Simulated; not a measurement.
Two structures of CH$_{6}$InNO, closed shell, reached by relaxing down either side of one saddle point (PBE0-D4/def2-TZVP). Energies are electronic, without zero-point energy. Basis: def2-TZVPP and def2-QZVPP; cores frozen in the correlated methods. Filled d shells of the heavier atoms are correlated. Core potentials replace the inner electrons of the atoms past krypton. The def2 sets are not built for correlating such inner shells, so the correlated values are less sure here. Extrapolation: Hartree–Fock as exp(−7.88 √X), correlation as X^−2.97. First:

In1  (0.057, -0.235, -0.162)
N2  (1.513, -0.791, 1.125)
O3  (-0.158, -1.541, -1.657)
H4  (0.462, -2.272, -1.621)
C5  (-1.328, 1.378, -0.065)
H6  (1.916, -0.103, 1.743)
H7  (2.238, -1.413, 0.799)
H8  (-2.195, 1.140, -0.680)
H9  (-1.643, 1.548, 0.964)
H10  (-0.862, 2.289, -0.444)
(Å)

Second:

In1  (-0.641, -0.404, -0.796)
N2  (1.418, -0.941, 0.545)
O3  (-0.238, -2.044, -1.553)
H4  (1.360, -1.770, -0.055)
C5  (-1.314, 1.472, -0.105)
H6  (1.381, -1.231, 1.515)
H7  (2.309, -0.483, 0.389)
H8  (-2.223, 1.771, -0.625)
H9  (-1.514, 1.410, 0.965)
H10  (-0.538, 2.218, -0.278)
(Å)

Q: Which bonds change from the first to the second?

A: CH₆InNO ([CH3][In]([NH2])[OH]) → CH₃InO ([CH3][In][O]) + NH₃ (still joined by a long In–N bond); bonds formed: N2–H4; bonds broken: O3–H4; bonds weakened to dative contacts: In1–N2.

Q: Give the saddle point's structure and its height above each. (An estimate is asked for; the value comes from the calculation.)

A: The calculation gives: 160.5 kJ/mol above the first and 33.9 kJ/mol above the second (CCSD(T) at an estimated basis limit (MP2 extrapolated from triple and quadruple zeta, plus CCSD(T) − MP2 in triple zeta)).
```xyz
10
angstrom
In -0.4121 -0.2839 -0.5639
N 1.4323 -1.0337 0.5386
O 0.1075 -1.9632 -1.2949
H 1.0411 -1.7944 -0.3484
C -1.3625 1.5427 -0.1137
H 1.3957 -1.4096 1.4784
H 2.3554 -0.6415 0.3974
H -2.3244 1.6088 -0.6198
H -1.5085 1.6094 0.9643
H -0.7244 2.3652 -0.4381
```

No T1 diagnostic of these runs exceeds 0.025.

Labels in which every atom is bracketed show which atoms are joined, not bond orders.

For scale, one of the runs: CCSD(T)/def2-TZVPP, 227 basis functions, launched by `dft run in.yaml --threads 4 --pin off --events-out ev --progress --plain --max-ram 9574MiB`. Time: 2.3 min of wall clock on 4 CPU threads of an Arm Neoverse V1; the host was shared. Peak host memory: 4.3 GiB.
